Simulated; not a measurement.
Molecule: 2,6-lutidine, C$_{7}$H$_{9}$N, charge 0, multiplicity 1. 
Coordinates optimised at B3LYP-D3(BJ)/def2-TZVP:
SMILES: Cc1cccc(C)n1
```xyz
17

C     -2.4249    -1.0348     0.2028
C     -1.1566    -0.2538     0.0105
C     -1.1695     1.0580    -0.4622
C      0.0365     1.7237    -0.6174
C      1.2145     1.0660    -0.2986
C      1.1460    -0.2460     0.1685
C      2.3814    -1.0185     0.5326
N     -0.0187    -0.8831     0.3163
H     -3.3036    -0.4504    -0.0687
H     -2.5190    -1.3487     1.2440
H     -2.4039    -1.9416    -0.4044
H     -2.1071     1.5416    -0.7016
H      0.0581     2.7429    -0.9824
H      2.1728     1.5560    -0.4079
H      2.3345    -1.3323     1.5770
H      3.2849    -0.4281     0.3833
H      2.4496    -1.9252    -0.0714
```
Charge 0, spin multiplicity 1.

Total electronic energies in hartree. Correlated levels leave the core frozen unless marked. No spin-orbit coupling. Non-relativistic. Basis-set limits of correlation are two-point, X^-3; Hartree-Fock from the larger set. The bracket is a focal-point correction in the basis named.

The Hartree-Fock reference is unstable (checked in the largest basis), which strains HF and MP2. 

| level | program | energy (Eh) |
|---|---|---|
| HF/6-31G* | unnamed code | -324.77642 |
| HF/aug-cc-pVTZ | unnamed code | -324.88715 |
| PBE-D3(BJ)/def2-TZVPD | unnamed code + dftd3 | -326.62913 |
| PBE-D4/def2-TZVPD | unnamed code + dftd4 | -326.62911 |
| B3LYP/def2-TZVPD | unnamed code | -327.05003 |
| PBE0/def2-SVP | unnamed code | -326.29974 |
| PBE0-D4/def2-TZVPD | unnamed code + dftd4 | -326.66100 |
| HSE06/def2-TZVPD | unnamed code | -326.62878 |
| CAM-B3LYP-D4/def2-TZVPD | unnamed code + dftd4 | -326.87320 |
| LC-wPBE/def2-TZVPD | unnamed code | [?] |
| wB97X-V/def2-TZVPD | unnamed code | -326.94616 |
| CCSD/cc-pVTZ | unnamed code | -326.25466 |
| CCSD(T)/6-31G | unnamed code | -325.45157 |
| CCSD(T)/cc-pVDZ | unnamed code | -326.00126 |
| RI-MP2/CBS(aug-cc-pVTZ,aug-cc-pVQZ)+[CCSD(T)-MP2]/aug-cc-pVTZ | unnamed code | -326.4910 |

Some entries are withheld; supply them.


- LC-wPBE/def2-TZVPD, energy (Eh): -326.80884
